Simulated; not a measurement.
Program: an electronic-structure code.

input.yaml

```yaml
crystal:
  periodic: [false, false, false]
  atoms:
    - { symbol: Ge, position_ang: [-0.181068, 0.146353, -0.281347] }
    - { symbol: F, position_ang: [-0.087292, -0.285005, 1.452514] }
    - { symbol: C, position_ang: [1.631587, -0.1579, -1.036252] }
    - { symbol: H, position_ang: [1.853202, -1.145382, -0.757643] }
    - { symbol: H, position_ang: [1.58969, 0.071036, -2.12413] }
    - { symbol: H, position_ang: [2.314812, 0.569147, -0.554759] }
    - { symbol: C, position_ang: [-1.011409, 1.850522, -0.660035] }
    - { symbol: H, position_ang: [-1.798193, 2.161322, 0.134716] }
    - { symbol: H, position_ang: [-0.315451, 2.671143, -0.819616] }
    - { symbol: H, position_ang: [-1.540235, 1.567272, -1.55326] }
    - { symbol: H, position_ang: [-1.114411, -0.962765, -0.859109] }
basis:
  gaussian: { orbitals: def2-SVP }
hamiltonian:
  xc: pbe0
md:
  timestep: 0.5
  n_steps: 25
  ensemble: nve
  temperature: 700.0
  initial_velocities: maxwell_boltzmann
  seed: 630097
  friction: 0.01
```

Run as:

```bash
$ dft run input.yaml --threads 2 --pin off --max-ram 3072MiB --backend cpu --events-out ev --progress --plain --runs-dir out
```

Question: What happens when this is run?

Answer: The program refused the input.

```
Error: invalid value for `md.friction`: only applies to ensemble: nvt_langevin or npt_langevin — drop it or switch ensemble
```

Time and hardware: the PBE0/def2-SVP dynamics run behind this (11 atoms in its input) lasted 0.03 s of wall time on 2 threads of Arm Neoverse V1. The host was shared, so the time is rough. The program was a development build.
